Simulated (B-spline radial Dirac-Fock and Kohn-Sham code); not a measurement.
2p1/2 emission of Th³⁺

System: thorium as Th³⁺, [Rn] 5f1, inside a Watson sphere of charge -3 and radius 1.6 Å (a model of the Madelung potential; inside it an electron's potential energy is raised by 27.0 eV).

These are calculated numbers from an atomic code on a B-spline grid; the model is one-electron (LDA, Dirac) transition rates at Dirac-Fock energies.

```tsv
line	multipole	energy (eV)	width (meV)	share (%)
Lη	E1	14501.8	79.0	2.08
L2-M3	E2	15639.6	3.90	0.103
Lβ1	E1	16200.1	2910	76.8
Lγ5	E1	18357.0	21.4	0.564
L2-N3	E2	18719.5	1.16	0.0306
Lγ1	E1	18974.3	642	16.9
L2-N6	E2	19348.4	3.79	0.0999
L2-O1	E1	19394.9	5.42	0.143
Lγ6	E1	19598.2	121	3.19
L2-P1	E1	19647.0	1.14	0.0301
```

The listed lines hold 100.0 % of the radiative rate. The radiative width is 3.79 eV in the length form and 3.88 eV in the velocity form; the two differ because the transition energies are not eigenvalue differences of the potential that gave the orbitals.
